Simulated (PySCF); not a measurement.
Isomers of C6H13FOSi2, one GFN2-xTB conformer each. Single-point energies are computed at PBE0/pcSseg-1 (PySCF, gas phase, no added dispersion term), electronic only.

Question: Rank them by PBE0/pcSseg-1 energy, lowest first (kcal/mol).
A. `[CH3:1][CH:2]([CH3:3])[Si@@H:4]([F:5])[C@@H:6]1[O:7][CH:8]=[CH:9][SiH2:10]1` with C1–C2–Si4–F5 48°, C2–Si4–C6–O7 64°
B. `[CH2:1]=[CH:2][C@@H:3]([F:4])/[C:5](=[CH:6]/[SiH3:7])[CH2:8][O:9][SiH3:10]` with C1–C2–C3–F4 135°, C2–C3–C5–C6 -110°, C3–C5–C8–O9 -93°, C5–C8–O9–Si10 177°
C. `[CH3:1][SiH2:2][CH2:3][C@@H:4]1[CH2:5][C:6](=[O:7])[SiH2:8][C@H:9]1[F:10]` with C1–Si2–C3–C4 98°, Si2–C3–C4–C5 -59°, C3–C4–C5–C6 -70°, C4–C5–C6–O7 146°, C5–C6–Si8–C9 9°, C6–Si8–C9–F10 -99°

Answer: A (0.0), C (35.8), B (61.5).

As drawn, the lowest has an Si–F bond, which the highest lacks; the highest has an Si–O bond, which the lowest lacks. GFN2-xTB itself gives, in the same order: 0.0, 34.6, 20.1. Both levels put the same isomer lowest; measured from each level's own lowest isomer, the values differ by up to 41.4 kcal/mol (C=C[C@@H](F)/C(=C/[SiH3])CO[SiH3]: 20.1 against 61.5).

Q: Which frontier levels, dipoles and rotational constants go with these structures?

A: 
```csv
SMILES,"HOMO (eV, PBE0/pcSseg-1)",LUMO (eV),dipole (D),"A, B, C (MHz)"
CC(C)[Si@@H](F)[C@@H]1OC=C[SiH2]1,-6.78,0.06,1.58,"1400, 712.1, 594.5"
C[SiH2]C[C@@H]1CC(=O)[SiH2][C@H]1F,-6.75,-1.41,2.07,"1409, 664.0, 528.7"
C=C[C@@H](F)/C(=C/[SiH3])CO[SiH3],-7.61,-0.92,2.20,"882.1, 817.3, 453.2"
```

Time and hardware: 3 timed runs behind this (PBE0/pcSseg-1 NMR shielding; inputs of 23 atoms) needed 2.1 min of wall time each, on one thread of Arm Neoverse N1. The hosts were shared with other jobs, which can slow a run.
